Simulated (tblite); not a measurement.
Problem. Give a GFN2-xTB geometry of `C=Cc1ccnn1C1CC1`.

Solution. 
Z-matrix in Å and degrees, rows numbered from 1:
```
C 
C   1  1.3291
C   2  1.4408  1  124.56
C   3  1.3890  2  131.71  1     0.82
C   4  1.3950  3  105.00  2  -179.32
N   5  1.3209  4  111.05  3    -0.05
N   6  1.3283  5  106.20  4    -0.12
C   7  1.4213  3  126.92  2    -0.35
C   8  1.4960  7  118.03  3   153.85
C   9  1.4970  8   60.37  7  -108.55
H   1  1.0761  2  121.96  3    -0.16
H   1  1.0759  2  121.41  3   179.79
H   2  1.0822  1  119.84  3  -179.43
H   4  1.0702  3  127.56  2     0.60
H   5  1.0722  4  128.73  3   179.81
H   8  1.0853  7  113.46  3   -60.93
H   9  1.0786  8  118.05 10  -109.07
H   9  1.0779  8  116.52 10   108.86
H  10  1.0793  8  118.23  9   108.99
H  10  1.0793  8  117.33  9  -108.05
```

The 5-membered ring C3–C4–C5–N6–N7 has internal angles of 105.0° to 112.1° (sum 540°, against 540° for a flat polygon); it is planar, 0.00 Å rms from its mean plane, widest ring torsion 0°. The C–C distances run from 1.329 Å (C1=C2, drawn double) to 1.505 Å (C8–C10, drawn single), a spread of 0.176 Å. The 3-membered ring C8–C9–C10 has internal angles of 59.8° to 60.4°. The C–N distances run from 1.321 Å (C5–N6, aromatic) to 1.421 Å (N7–C8, drawn single), a spread of 0.100 Å.

Structure optimised with GFN2-xTB, isolated species.

Point group: C1 (no symmetry element, even within 0.4 Å). Its GFN2-xTB frequencies are all real (lowest 30 cm⁻¹). The numbers are those of one conformer (C1–C2–C3–C4 1°, N6–N7–C8–C9 -26°). 2 starts were optimised and ended at 0.00 and 0.29 kcal/mol (GFN2-xTB); the lowest of these is shown.

The numbers are calculated, not measured.

Wall-clock times with 20 atoms in the input: GFN2-xTB geometry optimisation, 0.65 s; GFN2-xTB harmonic vibrations run, 0.8 s. They ran on one thread of Arm Neoverse V1. This isn't a like-for-like benchmark. The hosts were shared with other jobs.
